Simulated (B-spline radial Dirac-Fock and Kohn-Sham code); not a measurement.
**Form factor and incoherent scattering function of Cm⁶⁺**

System: the Cm⁶⁺ ion in the configuration 1s2 2s2 2p6 3s2 3p6 3d10 4s2 4p6 4d10 4f14 5s2 5p6 5d10 5f4 6s2 6p6.

Input file task.json (cfg lists n, l and occupation; rrms is the nuclear radius in fm):

```json
{"items": [{
  "Z": 96,
  "q": 6,
  "cfg": [[1, 0, 2], [2, 0, 2], [2, 1, 6], [3, 0, 2], [3, 1, 6], [3, 2, 10], [4, 0, 2], [4, 1, 6], [4, 2, 10], [4, 3, 14], [5, 0, 2], [5, 1, 6], [5, 2, 10], [5, 3, 4], [6, 0, 2], [6, 1, 6]],
  "A": 247,
  "rrms": 5.8153,
  "do": ["scatter"],
  "s": [0.0, 0.07, 0.08, 0.1, 0.12, 0.14, 0.17, 0.21, 0.25, 0.3, 0.35, 0.42, 0.51, 0.61, 0.73, 0.87, 1.04, 1.24, 1.49, 1.78, 2.13, 2.55, 3.05],
  "pz": [0, 0.1, 0.14, 0.2, 0.28, 0.4, 0.57, 0.81, 1.1, 1.6, 2.3, 3.2, 4.6, 6.5, 9.2, 13.0, 18.0, 26.0, 37.0, 52.0, 74.0],
  "hv_scatter": [2000, 8047.8, 20000, 50000, 100000, 200000, 500000, 1000000]
}]}
```

Launch: `python xray_run.py task.json out`

The computed values come from a B-spline atomic structure program: Dirac-Fock orbitals of the configuration average with a finite nucleus. f₀ is the Fourier transform of the spherical electron density, S the Waller-Hartree incoherent function, and s = sin θ/λ. The electron scattering factor follows from the Mott-Bethe formula f_e = 0.023934 Å⁻¹·(Z − f₀)/s².

| s (Å⁻¹) | f₀ | S | f_e (Å) |
| --- | --- | --- | --- |
| 0 | 90.000 | 0.000 | – |
| 0.07 | 88.592 | 1.365 | 36.184 |
| 0.08 | 88.174 | 1.752 | 29.266 |
| 0.1 | 87.196 | 2.630 | 21.072 |
| 0.12 | 86.044 | 3.616 | 16.547 |
| 0.14 | 84.743 | 4.673 | 13.746 |
| 0.17 | 82.566 | 6.328 | 11.126 |
| 0.21 | 79.373 | 8.559 | 9.024 |
| 0.25 | 76.022 | 10.746 | 7.650 |
| 0.3 | 71.841 | 13.390 | 6.425 |
| 0.35 | 67.860 | 15.925 | 5.498 |
| 0.42 | 62.807 | 19.233 | 4.504 |
| 0.51 | 57.233 | 23.006 | 3.567 |
| 0.61 | 52.020 | 26.729 | 2.829 |
| 0.73 | 46.720 | 30.874 | 2.213 |
| 0.87 | 41.512 | 35.343 | 1.723 |
| 1.04 | 36.310 | 40.183 | 1.321 |
| 1.24 | 31.357 | 44.999 | 1.006 |
| 1.49 | 26.326 | 49.737 | 0.751 |
| 1.78 | 21.687 | 54.128 | 0.561 |
| 2.13 | 17.694 | 58.685 | 0.413 |
| 2.55 | 14.787 | 63.459 | 0.299 |
| 3.05 | 12.702 | 68.153 | 0.214 |

f₀ starts at the number of electrons, 90, and has fallen to half at s ≈ 0.78 Å⁻¹. The sum of ⟨r²⟩ over the electrons is 39.93 bohr². For an ion f_e diverges as s goes to zero, because of the net charge.
